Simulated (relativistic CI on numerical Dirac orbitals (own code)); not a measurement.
## Mc99+: what numerical and physical settings do to a radial Dirac CI calculation

Reference input:

```
atom Mc  Z=115  charge=99  electrons=16
nucleus A=290  rms_radius_fm=6.1036
hamiltonian dirac-coulomb  breit=on  qed=on  c_scale=1
orbitals kli  potential=per-configuration
slater_scale 1
correlation none
mixing on
grid step=0.0125 r_max=2
scf mixing=0.4 start=green max_iterations=150 tolerance=2e-08 node_fill=0.05
configurations
  [Ne] 3s2 3p4
  [Ne] 3s2 3p3 3d
  [Ne] 3s 3p5
end
```

Computed lowest total energy -35900.35037 Ha, first excitation 304196.9 cm⁻¹, 24 SCF steps. Runs with settings changed; * marks those that are bad on purpose (the QED terms keep the true α when c is scaled):

```tsv
Changed	Outcome	Lowest level	ΔE (Ha)	First excitation (cm⁻¹)	SCF steps	Message
end of the grid at 3.0 bohr	converged	3s²3p⁴ ³P2	0	304196.9	24	
speed of light × 0.8	converged	3s²3p⁴ ³P2	-11100	326101.9	28	orbitals of one symmetry overlap by 6.6e-03
Slater scale 0.5	converged	3s²3p⁴ ³P2	0.0646	164410.2	24	
grid step 0.6 *	refused				0	the grid has 25 points, outside 40 to 4096
charge 101 *	refused				0	configuration [Ne] 3s2 3p4 has 16 electrons, the ion has 14
```
